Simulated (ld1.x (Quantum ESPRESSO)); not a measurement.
silver (Ag) ultrasoft: all-electron and pseudo phase curves

ld1.x (Quantum ESPRESSO) 7.5 input, shortened:

```
&input
   title='Ag', zed=47., rel=1, dft='PZ', iswitch=3,
   config='[Kr] 4d10 5s1 5p0'
 /
 &inputp
   pseudotype=3, tm=.true., lloc=-1, rcloc=1.95,
   nlcc=.true., new_core_ps=.true., rcore=0.90
 /
6
4S  1  0   2.00   0.00  1.20  1.25  0.0
5S  2  0   1.00   0.00  1.20  1.25  0.0
4P  2  1   6.00   0.00  1.35  1.75  0.0
5P  3  1   0.00   0.00  1.35  1.75  0.0
4D  3  2  10.00   0.00  1.85  2.25  0.0
4D  3  2   0.00   4.05  1.85  2.25  0.0
 &test
   configts(1)='4s2 4p6 4d10 5s1 5p0'
 /
```

The phase is arctan(r·u′/u) with u = r·R(r), unwrapped; energies in Ry, scanned from -9 to 5 Ry. A pole is an energy at which the radial function vanishes at the test radius. The pseudo phase is shifted by a multiple of π to meet the all-electron one at the reference energy, and phase errors are pseudo minus all-electron; the curves can meet again beyond the range given. Levels narrower than the energy grid can be missing from the lists of poles. n/a: not evaluated, since a narrow level or a reset projector energy made the automatic matching unsafe.

| channel | radius (bohr) | reference energy (Ry) | poles, all-electron | poles, pseudo | unbroken range about the reference energy with phases within 0.05 rad | phase error 1 Ry above the reference energy (rad) |
| --- | --- | --- | --- | --- | --- | --- |
| s | 2.44 | -0.35 | -6.96, 2.45 | 0.80, 4.10 | n/a | n/a |
| p | 2.44 | -0.06 | -4.27, 3.84 | -4.34, 0.77 | not even at the reference energy | -1.633 |
| d | 2.44 | -0.56 | -0.25 | -0.29 | not even at the reference energy | +0.040 |

A Bessel basis up to 400 Ry misses an occupied level by 1.01 Ry, so cutoffs and ghosts were not judged. The potential misses its own reference levels by up to 1.0 eV, so it is not fit for use.

Phases in the s channel:

| E (Ry) | all-electron | pseudo |
| --- | --- | --- |
| -9.00 | 1.425 | 1.424 |
| -8.76 | 1.422 | 1.422 |
| -8.52 | 1.419 | 1.419 |
| -8.28 | 1.416 | 1.416 |
| -8.04 | 1.413 | 1.413 |
| -7.80 | 1.409 | 1.409 |
| -7.56 | 1.404 | 1.403 |
| -7.32 | 1.395 | 1.391 |
| -7.08 | 1.352 | 0.406 |
| -6.84 | -1.713 | -1.722 |
| -6.60 | -1.732 | -1.734 |
| -6.36 | -1.740 | -1.741 |
| -6.12 | -1.746 | -1.746 |
| -5.88 | -1.752 | -1.752 |
| -5.64 | -1.757 | -1.757 |
| -5.40 | -1.763 | -1.762 |
| -5.16 | -1.768 | -1.768 |
| -4.92 | -1.775 | -1.774 |
| -4.68 | -1.782 | -1.780 |
| -4.44 | -1.789 | -1.788 |
| -4.20 | -1.797 | -1.795 |
| -3.96 | -1.806 | -1.804 |
| -3.72 | -1.816 | -1.813 |
| -3.48 | -1.828 | -1.824 |
| -3.24 | -1.841 | -1.836 |
| -3.00 | -1.856 | -1.849 |
| -2.76 | -1.874 | -1.864 |
| -2.52 | -1.895 | -1.882 |
| -2.28 | -1.920 | -1.903 |
| -2.04 | -1.951 | -1.928 |
| -1.80 | -1.991 | -1.959 |
| -1.56 | -2.043 | -1.997 |
| -1.32 | -2.115 | -2.045 |
| -1.08 | -2.219 | -2.109 |
| -0.84 | -2.377 | -2.196 |
| -0.60 | -2.634 | -2.320 |
| -0.36 | -3.035 | -2.504 |
| -0.12 | -3.527 | -2.782 |
| 0.12 | -3.926 | -3.171 |
| 0.36 | -4.180 | -3.602 |
| 0.60 | -4.338 | -3.984 |
| 0.84 | -4.442 | -6.154 |
| 1.08 | -4.515 | -7.322 |
| 1.32 | -4.569 | -7.468 |
| 1.56 | -4.611 | -7.556 |
| 1.80 | -4.644 | -7.619 |
| 2.04 | -4.673 | -7.666 |
| 2.28 | -4.697 | -7.704 |
| 2.52 | -4.719 | -7.734 |
| 2.76 | -4.738 | -7.760 |
| 3.00 | -4.757 | -7.782 |
| 3.24 | -4.774 | -7.801 |
| 3.48 | -4.792 | -7.817 |
| 3.72 | -4.809 | -7.832 |
| 3.96 | -4.827 | -7.846 |
| 4.20 | -4.845 | -7.859 |
| 4.44 | -4.865 | -7.871 |
| 4.68 | -4.888 | -7.883 |
| 4.92 | -4.913 | -7.894 |

Cost: the calculation behind this took 4.5 s on one thread (processor not recorded).
